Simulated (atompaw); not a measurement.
# Scattering properties, PAW (atompaw) potential for Pu

* Element: plutonium
* Generator: atompaw 4.2.0.5
* Type: PAW
* Functional: PBEsol
* Relativity: scalar-relativistic
* Frozen core: [Xe] 4f14 5d10
* Valence charge: 16
* Reference configuration: 5f5 6s2 6p6 6d1 7s2 7p0
* Partial waves: 6s (bound); 7s (bound); 6p (bound); 7p (bound, empty); 6d (bound); 6d channel at 0.15 Ry; 5f (bound); 5f channel at 1.05 Ry
* Local potential: ultrasoft scheme with l = 4 at 1 Ry, radius 1.90 bohr
* Core correction: smooth core density matched at 2.50 bohr
* Augmentation charge: sinc compensation charge, radius 2.35 bohr; PAW radius 2.90 bohr; waves and projectors: bloechl

The phase is arctan(r·u′/u) with u = r·R(r), unwrapped; energies in Ry, scanned from -6 to 5 Ry. A pole is an energy at which the radial function vanishes at the test radius. The pseudo phase is shifted by a multiple of π to meet the all-electron one at the reference energy, and phase errors are pseudo minus all-electron; the curves can meet again beyond the range given. Levels narrower than the energy grid can be missing from the lists of poles.

Problem. For each channel, where are the poles, and over which energies does the pseudopotential scatter like the atom?

Solution.

| channel | radius (bohr) | reference energy (Ry) | poles, all-electron | poles, pseudo | unbroken range about the reference energy with phases within 0.05 rad | phase error 1 Ry above the reference energy (rad) |
| --- | --- | --- | --- | --- | --- | --- |
| s | 2.91 | -0.32 | -3.77, 2.64 | -3.77, 0.10, 3.15 | below -0.1 | -3.023 |
| p | 2.91 | -0.08 | -1.56, 4.58 | -1.56, 2.77 | below 1.0 | -0.023 |
| d | 2.91 | -0.16 | 0.95 | 0.98 | below 2.3 | +0.004 |
| f | 2.91 | -0.38 | -0.28, 4.14 | -0.28, 4.35 | the whole range | +0.000 |

Phases in the f channel:

```json
{"E (Ry)": "-6.00", "all-electron": "1.436", "pseudo": "1.436"}
{"E (Ry)": "-5.52", "all-electron": "1.431", "pseudo": "1.431"}
{"E (Ry)": "-5.04", "all-electron": "1.425", "pseudo": "1.425"}
{"E (Ry)": "-4.56", "all-electron": "1.418", "pseudo": "1.418"}
{"E (Ry)": "-4.08", "all-electron": "1.410", "pseudo": "1.410"}
{"E (Ry)": "-3.60", "all-electron": "1.400", "pseudo": "1.401"}
{"E (Ry)": "-3.12", "all-electron": "1.389", "pseudo": "1.389"}
{"E (Ry)": "-2.64", "all-electron": "1.375", "pseudo": "1.376"}
{"E (Ry)": "-2.16", "all-electron": "1.357", "pseudo": "1.358"}
{"E (Ry)": "-1.68", "all-electron": "1.332", "pseudo": "1.332"}
{"E (Ry)": "-1.20", "all-electron": "1.289", "pseudo": "1.290"}
{"E (Ry)": "-0.72", "all-electron": "1.164", "pseudo": "1.165"}
{"E (Ry)": "-0.24", "all-electron": "-1.634", "pseudo": "-1.634"}
{"E (Ry)": "0.24", "all-electron": "-1.851", "pseudo": "-1.850"}
{"E (Ry)": "0.72", "all-electron": "-1.982", "pseudo": "-1.982"}
{"E (Ry)": "1.20", "all-electron": "-2.229", "pseudo": "-2.229"}
{"E (Ry)": "1.68", "all-electron": "-2.964", "pseudo": "-2.957"}
{"E (Ry)": "2.16", "all-electron": "-4.033", "pseudo": "-4.018"}
{"E (Ry)": "2.64", "all-electron": "-4.417", "pseudo": "-4.404"}
{"E (Ry)": "3.12", "all-electron": "-4.567", "pseudo": "-4.555"}
{"E (Ry)": "3.60", "all-electron": "-4.650", "pseudo": "-4.636"}
{"E (Ry)": "4.08", "all-electron": "-4.706", "pseudo": "-4.689"}
{"E (Ry)": "4.56", "all-electron": "-4.752", "pseudo": "-4.729"}
```

The atompaw run behind this took 18 s on one thread (processor not recorded).
